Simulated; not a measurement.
Sm, configuration [Kr] 4d10 4f6 5s1 5p6 6s2 7s1 (not the ground configuration).

Calculated with a radial shooting solver on a logarithmic mesh with Libxc functionals: Dirac Kohn-Sham, RPBE, spin-unpolarised, spherical densities, finite nucleus; open shells are shared between the two j in proportion to 2j + 1; Fermi nuclear charge, rms radius 5.0819 fm.

Energy parts (hartree):
part                       energy
total                 -10432.5124
kinetic                11310.2634
electron-nucleus      -25542.2267
Hartree                 4035.8452
exchange-correlation    -236.3943

Orbitals (lengths in bohr, moments of r in powers of bohr; r(90%) holds 90 % of the orbital's charge):
orbital     occ.  eigenvalue (hartree)  r(90%)   <1/r>      <r^2>  small-component weight
1s1/2          2             -1713.902  0.0411   68.82  0.0007048                5.31e-02
2s1/2          2             -280.2200   0.150   16.35    0.01105                1.17e-02
2p1/2          2             -265.6178   0.133   16.33   0.008049                1.17e-02
2p3/2          4             -243.4650   0.142   14.56   0.009291                1.09e-02
3s1/2          2             -61.64203   0.374   5.946    0.07414                3.66e-03
3p1/2          2             -55.35946   0.367   5.860    0.06932                3.60e-03
3p3/2          4             -50.87271   0.385   5.413    0.07652                3.38e-03
3d3/2          4             -39.98476   0.357   5.287    0.06155                3.26e-03
3d5/2          6             -39.01021   0.362   5.175    0.06357                3.19e-03
4s1/2          2             -12.50936   0.832   2.475     0.3789                1.15e-03
4p1/2          2             -10.10062   0.864   2.368     0.4009                1.07e-03
4p3/2          4              -9.11803   0.905   2.218     0.4406                9.98e-04
4d3/2          4              -5.15572   1.000   1.998     0.5132                8.38e-04
4d5/2          6              -4.98021    1.02   1.961     0.5291                8.17e-04
5s1/2          1              -1.88620    2.00  0.9548      2.180                2.47e-04
5p1/2          2              -1.22783    2.27  0.8453      2.744                1.97e-04
5p3/2          4              -1.09030    2.40  0.7938      3.058                1.78e-04
4f5/2    2.57143              -0.41395    1.65   1.398      1.195                4.52e-04
4f7/2    3.42857              -0.39334    1.67   1.382      1.233                4.43e-04
6s1/2          2              -0.25225    5.33  0.3423      15.36                3.76e-05
7s1/2          1              -0.04917    13.8  0.1242      106.0                5.27e-06

The highest occupied level is 7s1/2 at -1.338 eV. Summed over all electrons, <r^2> = 173.8 bohr^2, which gives a Langevin (diamagnetic) susceptibility term of -138 x 10^-6 cm^3/mol. The density falls to 0.001 e/bohr^3 at r = 4.96 bohr.

Timing: the calculation behind this needed 0.19 s (wall time) on one thread (processor not recorded).
